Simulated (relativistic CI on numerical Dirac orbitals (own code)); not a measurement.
## Level scheme of Sg CVI

Method of calculation: Dirac equation for one electron, model QED (radiative potential, 1s self-energy scaled to tabulated hydrogen-like ionisation energies) (own radial code, finite nucleus).

Configuration list: 1s, 2s, 2p, 3s, 3p, 3d, 4s, 4p, 4d, 4f, 5s, 5p, 5d, 5f, 5g, 6s, 6p, 6d. Levels of other configurations are missing.

The lowest level is 1s ²S1/2, with 100 % of that term; Hund's rules for 1s give ²S with J = 1/2, in agreement.

```csv
No.,Configuration,Term,J,E (10³ cm⁻¹),%,Landé g,Lifetime (s)
1,1s,²S,1/2,0,100,1.520,
2,2p,²P°,1/2,1102973,100,0.538,1.19e-17
3,2s,²S,1/2,1104739,100,1.875,
4,2p,²P°,3/2,1178328,100,1.251,1.52e-17
5,3p,²P°,1/2,1332014,100,0.612,4.63e-17
6,3s,²S,1/2,1332531,100,1.948,3.74e-16
7,3d,²D,3/2,1354443,100,0.762,9.29e-17
8,3p,²P°,3/2,1354492,100,1.297,4.71e-17
9,3d,²D,5/2,1359535,100,1.166,1.17e-16
10,4p,²P°,1/2,1408623,100,0.637,1.15e-16
11,4s,²S,1/2,1408832,100,1.973,6.21e-16
12,4d,²D,3/2,1417903,100,0.779,2.08e-16
13,4p,²P°,3/2,1417923,100,1.313,1.08e-16
14,4f,²F°,5/2,1420072,100,0.837,5.11e-16
15,4d,²D,5/2,1420079,100,1.181,2.64e-16
16,4f,²F°,7/2,1421084,100,1.124,5.51e-16
17,5p,²P°,1/2,1442660,100,0.648,2.31e-16
18,5s,²S,1/2,1442764,100,1.984,1.06e-15
19,5d,²D,3/2,1447324,100,0.786,3.93e-16
20,5p,²P°,3/2,1447334,100,1.321,2.08e-16
21,5f,²F°,5/2,1448436,100,0.844,9.66e-16
22,5d,²D,5/2,1448440,100,1.188,5.02e-16
23,5g,²G,7/2,1448957,100,0.876,1.75e-15
24,5f,²F°,7/2,1448958,100,1.131,1.05e-15
25,5g,²G,9/2,1449261,100,1.099,1.81e-15
26,6p,²P°,1/2,1460591,100,0.653,4.07e-16
27,6s,²S,1/2,1460650,100,1.990,1.70e-15
28,6d,²D,3/2,1463249,100,0.790,6.69e-16
29,6p,²P°,3/2,1463255,100,1.325,3.56e-16
30,6d,²D,5/2,1463894,100,1.192,8.54e-16
```

Energies count from the lowest computed level; ° marks odd parity; lifetimes are radiative, by E1, M1, E2, M2 decay to levels of this space only; some are left blank where a channel outside the calculation adds to the decay or the decay crosses a small, uncertain gap.

Timing: a run of the calculation behind this needed 3.8 s on one thread (processor not recorded).
